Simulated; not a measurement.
Ideal-gas functions of `[NH2][Sn]([NH2])([F])[F]` at 298.15 K and 1 bar, from a frequency run at PBE0-D4/def2-TZVP.

Molar mass 188.75 g/mol, point group C2 (symmetry number 2), electronic degeneracy 1, moments of inertia 171.85, 184.455, 194.618 u Å². Harmonic wavenumbers (cm⁻¹, unscaled): 107, 120, 137, 169, 175, 187, 233, 540, 543, 629, 629, 664, 679, 874, 879, 1561, 1564, 3551, 3552, 3650, 3650.

Use S(trans) = R[1.5 ln M + 2.5 ln T − 1.1517]; rotational temperatures θ = 24.2544 K / I; S(rot) = R[ln(√π/σ · √(T³/θAθBθC)) + 1.5]; for each mode x = 1.438777 ν̃/T, S = R[x/(eˣ − 1) − ln(1 − e⁻ˣ)] and H = RT x/(eˣ − 1); 1 cm⁻¹ = 0.0119627 kJ/mol; R = 8.31446 J/(mol·K).

By hand: the entropy, in J/(mol·K).

Translation 174.2. Rotation: θ = 0.1411, 0.1315, 0.1246 K, giving 107.8. Vibration, mode by mode: 13.90, 12.97, 11.90, 10.24, 9.96, 9.44, 7.76, 2.37, 2.34, 1.68, 1.68, 1.47, 1.39, 0.65, 0.64, 0.04, 0.04, 0.00, 0.00, 0.00, 0.00, in all 88.5. Electronic 0.0. Sum 370.5 J/(mol·K).

By hand: H − E and G − E in kJ/mol, counted from the electronic energy.

Zero-point energy ½ × 24093 × 0.0119627 = 144.1; thermal vibration 14.3; translation, rotation and pV give 4 RT = 9.9. H − E = 168.3 kJ/mol, and G − E = 168.3 − 298.15 × 370.5/1000 = 57.8 kJ/mol.

Vibration gives 24 % of the entropy, 38.8 J/(mol·K) of it from the modes under 150 cm⁻¹: soft modes count most, and the harmonic formula is weakest for them. The sum counts one conformer and one mirror image; others add a mixing term.

Wall times of runs on this molecule (9 atoms): PBE0-D4/def2-TZVP relaxation, 26 s; PBE0-D4/def2-TZVP vibrational analysis, 2.2 min. They ran on 4 threads of Arm Neoverse V1. The hosts were shared, and the program was a development build.
